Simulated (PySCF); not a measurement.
MP2, SCS-MP2 and SOS-MP2 from spin components

System: chlorotrifluoromethane (CClF$_{3}$), singlet, geometry from GFN2-xTB. Level: MP2/aug-cc-pVDZ (PySCF). Sums are taken with unrounded values, so a last digit can differ.

PySCF was given this input:
```python
from pyscf import gto, scf, mp

mol = gto.Mole()
mol.atom = '''
    F    -0.86134566   -0.63254016   -1.02874238
    C    -0.35035604   -0.00774362    0.01889747
    F    -0.84407447    1.21875581    0.05006863
    F    -0.74576507   -0.64039210    1.11088556
    Cl    1.42134135    0.03141469   -0.07666418
'''
mol.basis = 'aug-cc-pvdz'
mol.verbose = 4
mol.build()

mf = scf.RHF(mol)
mf.kernel()

pt = mp.MP2(mf)
pt.kernel()
print('E(MP2) = %.10f' % pt.e_tot)
```

It gave an SCF energy of -795.728230 Eh, a same-spin correlation energy of -0.253412 Eh and an opposite-spin one of -0.652801 Eh.

Q: Work out the MP2, SCS-MP2 (6/5 and 1/3) and SOS-MP2 (1.3 and 0) correlation and total energies.

A: MP2: -0.652801 + (-0.253412) = -0.906213 Eh, total -796.634443 Eh, as the program printed. SCS-MP2: 1.2 × (-0.652801) + (-0.253412)/3 = -0.867832 Eh, total -796.596062 Eh. SOS-MP2: 1.3 × (-0.652801) = -0.848642 Eh, total -796.576871 Eh. Opposite spins carry 72 % of the MP2 correlation; same-spin pairs are already kept apart by exchange.
